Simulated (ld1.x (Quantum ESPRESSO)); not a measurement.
Transferability test, TM potential for mendelevium

ld1.x (Quantum ESPRESSO) 7.5 input, shortened:

```
&input
   title='Md', zed=101., rel=2, dft='PBESOL', iswitch=3,
   config='[Rn] 5f13 6d0.5 7s1.5 7p0', rel_dist='average'
 /
 &inputp
   pseudotype=2, tm=.true., lloc=0,
   nlcc=.true., new_core_ps=.true., rcore=1.20
 /
4
6P  2  1   6.00   0.00  2.30  2.30  0.0
6D  3  2   0.50   0.00  4.20  4.20  0.0
5F  4  3  13.00   0.00  1.25  1.25  0.0
7S  1  0   1.50   0.00  1.98  1.98  0.0
 &test
   configts(1)='5f13 6p6 6d0.5 7s1.5 7p0'
 /
```

Open shells are filled in proportion to 2j + 1 (rel_dist='average').

Energies are relative to the spin-unpolarised reference configuration 5f13 6p6 6d0.5 7s1.5 7p0; without spin polarisation the order of configurations can differ from experiment. Not all tests gave a result: 1 of 7 tests not solved or not reliable. Left out of the table: 5f12 6p6 6d1 7s1 7p0 (solver errors, printed error -2.3 eV).

```csv
valence configuration,charge,ΔE all-electron (eV),error AE − PS (meV)
5f13 6p6 6d0 7s1 7p0,+1,5.006,+21
5f12 6p6 6d0 7s0 7p0,+3,45.335,-583
5f13 6p6 6d0 7s0 7p1,+1,9.514,-230
5f11 6p6 6d0 7s0 7p0,+4,89.097,-2515
```

What are ΔE and the potential's error for 5f13 6p6 6d0 7s0 7p0?

ΔE = 17.720 eV all-electron; the error (AE − PS) is +2.5 meV.

What are ΔE and the potential's error for 5f13 6p6 6d0 7s2 7p0?

ΔE = -1.850 eV all-electron; the error (AE − PS) is -1.1 meV.

Levels in the configuration 5f11 6p6 6d0 7s0 7p0:

```tsv
level	all-electron (eV)	pseudo (eV)
5f j=5/2	-53.695	-56.418
5f j=7/2	-51.301	-53.895
6p j=1/2	-82.338	-84.128
6p j=3/2	-64.457	-65.561
```

Note: ghost state, extra bound levels that the all-electron valence spectrum of the same l lacks: s at -1.17 eV. A true bound ghost makes a file unfit for plane-wave use.

Run time: the run behind this took 6.8 s (wall time) on one thread (processor not recorded).
